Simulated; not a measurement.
`CS[SiH](O)S` + `O[SiH](F)[SiH2]F` → `CS[SiH](F)S` + `O[SiH2][SiH](O)F`  (redistribution)

Program: an electronic-structure code. Geometries: PBE0-D4/def2-TZVP. ΔE: electronic, gas phase. CCSD(T)/CBS adds triple-zeta CCSD(T) − MP2 to the extrapolated MP2 energy (def2 sets, frozen cores). Functionals use def2-TZVPP. B3LYP here is the variant with VWN-RPA as its local correlation; programs differ in this. One conformer a species, not always the lowest.

| level | ΔE (kJ/mol) | difference from CCSD(T)/CBS |
| --- | --- | --- |
| r2SCAN-D4 | -0.9 | -0.4 |
| B3LYP-D4 | -1.0 | -0.5 |
| ωB97X-V | -1.6 | -1.1 |
| ωB97M-V | -1.9 | -1.4 |
| PBE | -0.2 | 0.3 |
| PBE0 | -0.3 | 0.2 |
| HF/def2-TZVPP | 2.3 | 2.8 |
| MP2/def2-QZVPP | 0.1 | 0.6 |
| SCS-MP2/def2-QZVPP | 0.8 | 1.3 |
| HF/CBS(def2) | 2.8 | 3.3 |
| CCSD(T)/CBS | -0.5 | 0 |

Largest T1 diagnostic among the species: 0.012.

CCSD(T)/CBS has its own doubt, a few kJ/mol and more with outer-core shells, so smaller differences from it don't rank the levels.

Wall times of runs on species here (9 to 11 atoms): PBE0-D4/def2-TZVPP single point (4 runs), 1.9 to 4.1 s each; CCSD(T)/def2-TZVPP single point (4 runs), 80 s to 3.3 min each. They ran on 4 threads of Arm Neoverse V1 or Arm Neoverse V2 (where recorded). Some hosts were shared with other jobs. The program was a development build.
